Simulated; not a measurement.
Species: Cl2+. Configuration: [Ne] 3s2 3p3.

Calculated with a radial shooting solver on a logarithmic mesh with Libxc functionals: Dirac Kohn-Sham, Wu-Cohen GGA, spin-unpolarised, spherical densities, point nucleus; open shells are shared between the two j in proportion to 2j + 1.

Energy parts (hartree):
| part | energy |
|---|---|
| total | -459.71269 |
| kinetic | 462.16780 |
| electron-nucleus | -1082.72444 |
| Hartree | 187.85223 |
| exchange-correlation | -27.00827 |

Orbitals (lengths in bohr, moments of r in powers of bohr; <r^-3> diverges for s and p1/2; r(max) is where P^2 peaks):
orbital  occ.  eigenvalue (hartree)  <r^-3>   r(max)      <r^4>  small-component weight
1s1/2       2             -102.0974       -  0.05950  0.0003208                3.66e-03
2s1/2       2             -10.29799       -   0.3619    0.09911                5.74e-04
2p1/2       2              -8.11088       -   0.3000    0.08916                5.53e-04
2p3/2       4              -8.04829   101.7   0.3018    0.09095                5.49e-04
3s1/2       2              -1.64894       -    1.247      9.108                1.04e-04
3p1/2       1              -1.16797       -    1.344      14.93                8.51e-05
3p3/2       2              -1.16192   9.894    1.349      15.15                8.46e-05
3d3/2       0              -0.51195  0.5086    1.658      64.86                4.25e-05
3d5/2       0              -0.51167  0.5065    1.659      64.99                4.25e-05
4s1/2       0              -0.45511       -    3.430      359.6                2.42e-05

The highest occupied level is 3p3/2 at -31.617 eV. Summed over all electrons, <r^2> = 15.46 bohr^2, which gives a Langevin (diamagnetic) susceptibility term of -12.2 x 10^-6 cm^3/mol.

The calculation behind this took 0.07 s of wall time on one thread (processor not recorded).
